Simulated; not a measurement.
Basis sets compared for `CCC(Cl)CC(Cl)CC(Cl)CC(Cl)CC(Cl)CC(Cl)CC(C)Cl`. Total charge 0; singlet. Geometry PBE-D4/def2-SVP. The program on 2 threads of AMD EPYC 7R13 on a shared host and a share (18 GiB) of an NVIDIA H100 80GB HBM3; times are rough, and most runs start from earlier orbitals.

Cartesian coordinates in Å:
```
C -1.963 5.695 -2.985
C -0.582 5.108 -2.694
C -0.057 5.424 -1.296
Cl -1.192 4.691 -0.033
C 1.408 5.080 -0.997
C 1.977 3.673 -1.209
Cl 2.113 3.269 -2.987
C 1.287 2.505 -0.504
C 1.267 2.620 1.020
Cl 2.974 2.743 1.669
C 0.466 1.514 1.717
C 0.546 0.086 1.174
Cl 2.274 -0.508 1.192
C -0.391 -0.847 1.949
C -0.657 -2.219 1.313
Cl -2.329 -2.759 1.847
C 0.379 -3.289 1.648
C 0.419 -4.541 0.768
Cl 0.705 -4.035 -0.976
C -0.781 -5.481 0.831
C -0.594 -6.804 0.096
C -1.832 -7.686 0.121
Cl 0.812 -7.725 0.834
H -1.967 6.799 -2.869
H -2.723 5.282 -2.294
H -2.280 5.464 -4.021
H -0.577 4.012 -2.856
H 0.167 5.511 -3.411
H -0.173 6.511 -1.106
H 1.621 5.359 0.057
H 2.020 5.774 -1.613
H 3.030 3.700 -0.865
H 1.815 1.574 -0.793
H 0.235 2.422 -0.850
H 0.807 3.581 1.316
H 0.709 1.520 2.800
H -0.602 1.815 1.631
H 0.267 0.071 0.101
H -1.365 -0.319 2.005
H -0.036 -0.963 2.995
H -0.735 -2.115 0.211
H 1.372 -2.801 1.575
H 0.254 -3.604 2.708
H 1.327 -5.120 1.030
H -1.002 -5.686 1.902
H -1.680 -4.977 0.419
H -0.271 -6.603 -0.946
H -2.135 -7.915 1.164
H -1.651 -8.641 -0.407
H -2.675 -7.163 -0.379
```

Single mean-field runs in def2-SVP, def2-TZVP are fitted with def2-universal-jkfit.

Binding counts from free atoms (C triplet, Cl doublet, H doublet) in the same basis, without a counterpoise term.

```csv
level,functions,energy (Eh),HOMO (eV),LUMO (eV),binding per atom (eV),wall time
PBE-D4/def2-SVP,485,-3843.8286,-6.37,-0.55,4.23,11 s
PBE0-D4/def2-SVP,485,-3844.2062,-7.81,0.54,4.17,12 s
```

(1) Estimate the rows for PBE-D4/def2-TZVP, PBE0-D4/def2-TZVP (with forces).

Answers

(1) 
```
                          level  functions  energy (Eh)  HOMO (eV)  LUMO (eV)  binding per atom (eV)  wall time
               PBE-D4/def2-TZVP        917   -3845.6065      -6.58      -0.98                   4.18        8 s
PBE0-D4/def2-TZVP (with forces)        917   -3845.9585      -7.94       0.12                   4.12       13 s
```
